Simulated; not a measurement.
Species: Si2H3, charge 0, doublet. Si2H3 (SMILES [SiH2][SiH], doublet).
B3LYP-D3(BJ)/def2-TZVP minimum from the program:
```xyz
5

Si     1.1161    -0.5408    -0.0117
Si    -0.9794     0.3817     0.0185
H      1.6917     0.8646     0.1007
H     -1.3798     1.7919    -0.2380
H     -2.2258    -0.4283     0.0422
```
Charge 0, spin multiplicity 2.

Atomisation energy term by term, kcal/mol (programs: the program). UHF or UKS for unpaired electrons; spin-orbit terms are left out. Correlated methods leave the cores frozen. Rows without X2C or -DK are non-relativistic. CBS(X,Y): correlation extrapolated as X^-3, Hartree-Fock from the larger set. A bracket is a step between two methods taken in the basis named. '+ core + X2C': CCSD(T) terms for core correlation (cc-pwCVTZ, 1s frozen past Ne) and scalar relativity (cc-pVTZ-DK). Where a partner has so few electrons that a lower coupled-cluster level is exact, that level stands in. The UHF reference of H3Si2 ([SiH][SiH2], doublet) is spin-contaminated (<S^2> up to 0.19 over the pure value in the sets run).

```
term                                                basis  kcal/mol
-----------------------  --------------------------------  --------
Hartree-Fock                                  cc-pV(Q+d)Z    210.60
CCSD correlation             CBS(cc-pV(T+d)Z,cc-pV(Q+d)Z)     72.77
(T)                          CBS(cc-pV(T+d)Z,cc-pV(Q+d)Z)      4.09
CCSDT(Q) - CCSD(T)                            cc-pV(T+d)Z      0.61
core correlation                                cc-pwCVTZ     -0.09
scalar relativity                         X2C, cc-pVTZ-DK     -0.69
minus zero-point energy  B3LYP-D3(BJ)/def2-TZVP, harmonic    -13.52
sum: D0                                                       273.8
```

The step beyond CCSD(T) by other levels: CCSDT(Q) in cc-pV(D+d)Z 0.76 kcal/mol.
